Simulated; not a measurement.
C3H4BClO3 (`O[B-]1(Cl)OC=CC=[O+]1`), relaxed with RKS PBE0-D4/def2-TZVP from a GFN2-xTB geometry. The force threshold is 0.005 eV/Å; the program also tests the step.

Total charge 0; spin multiplicity 1.

Start:

```xyz
12

O     2.121   -0.047   -1.096
B     1.163   -0.407   -0.183
Cl    1.654   -1.646    1.114
O    -0.023   -0.985   -0.895
C    -1.217   -0.629   -0.640
C    -1.567    0.384    0.236
C    -0.527    1.086    0.837
O     0.699    0.828    0.670
H     3.015    0.026   -0.768
H    -1.982   -1.183   -1.185
H    -2.594    0.641    0.417
H    -0.741    1.932    1.492
```

| step | energy (eV) | largest force (eV/Å) | largest move (Å) |
| --- | --- | --- | --- |
| 1 | -22509.0274 | 0.645 | 0.000 |
| 2 | -22509.0489 | 0.325 | 0.027 |
| 3 | -22509.0596 | 0.143 | 0.047 |
| 4 | -22509.0631 | 0.294 | 0.065 |
| 5 | -22509.0667 | 0.306 | 0.031 |
| 6 (rejected) | -22509.0569 | 0.455 | 0.062 |
| 7 | -22509.0695 | 0.119 | 0.030 |
| 8 | -22509.0707 | 0.133 | 0.080 |
| 9 | -22509.0745 | 0.042 | 0.066 |
| 10 (rejected) | -22509.0741 | 0.322 | 0.048 |
| 11 | -22509.0748 | 0.031 | 0.024 |
| 12 | -22509.0750 | 0.096 | 0.028 |
| 13 | -22509.0750 | 0.094 | 0.007 |
| 14 | -22509.0753 | 0.038 | 0.005 |
| 15 (rejected) | -22509.0752 | 0.034 | 0.002 |
| 16 | -22509.0753 | 0.012 | 0.001 |
| 17 | -22509.0753 | 0.007 | 0.007 |
| 18 | -22509.0754 | 0.008 | 0.012 |
| 19 (rejected) | -22508.7571 | 3.945 | 0.056 |
| 20 | -22509.0754 | 0.007 | 0.000 |
| 21 (rejected) | -22509.0754 | 0.022 | 0.010 |
| 22 | -22509.0754 | 0.006 | 0.005 |
| 23 | -22509.0754 | 0.006 | 0.005 |
| 24 | -22509.0754 | 0.004 | 0.001 |

End:

```xyz
12

O     2.204    0.070   -1.021
B     1.177   -0.290   -0.168
Cl    1.601   -1.558    1.118
O     0.011   -0.846   -0.969
C    -1.197   -0.611   -0.651
C    -1.572    0.303    0.316
C    -0.567    1.100    0.833
O     0.666    0.935    0.576
H     3.023   -0.385   -0.823
H    -1.941   -1.157   -1.231
H    -2.610    0.482    0.550
H    -0.795    1.956    1.468
```

Run time 75 s (8 threads of an AMD EPYC 7B13 on a shared host); peak host memory 1.1 GiB.
